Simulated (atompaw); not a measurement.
## Pseudopotential generation for samarium: PAW (atompaw), PBEsol, scalar-relativistic.

```
Element                 : Sm
Generator               : atompaw 4.2.0.5
Type                    : PAW
Functional              : PBEsol
Relativity              : scalar-relativistic
Frozen core             : [Kr] 4d10
Valence charge          : 16
Reference configuration : 4f6 5s2 5p6 5d0 6s1.5 6p0 (charge +0.5)
Partial waves           : 5s (bound); 6s (bound); 5p (bound); 6p (bound, empty); 5d (bound, empty); 5d channel at 0.2 Ry; 4f (bound); 4f channel at -0.01 Ry
Local potential         : ultrasoft scheme with l = 4 at 0 Ry, radius 2.55 bohr
Core correction         : smooth core density matched at 2.20 bohr
Augmentation charge     : besselshape compensation charge, radius 2.30 bohr; PAW radius 3.00 bohr; waves and projectors: bloechl
```

Task: Estimate the cutoffs (Ry, on a coarse ladder) from which the occupation-weighted sum of valence levels, in a spherical-Bessel basis at the reference potential, stays within 10 and 1 mRy of its value at 400 Ry.

Result: 30 Ry and 35 Ry.

Task: Does the potential have ghost states?

Result: No extra level below or beside the all-electron valence levels (s, p, d, f tested). The logarithmic derivative shows an extra or strongly shifted pseudo pole above the reference energy (d near 1.43 Ry).

Task: Is the overlap operator S = 1 + Σ q|β⟩⟨β| positive definite (Bessel basis up to 400 Ry)?

Result: Barely: its lowest eigenvalue is 0.021 (d channel).

Task: Which valence shell sets the plane-wave cutoff?

Result: 4f: its level needs 30 Ry to come within 1 mRy, against 18 Ry for 5p.

Cost: the atompaw run behind this took 7.2 s on one thread (processor not recorded).
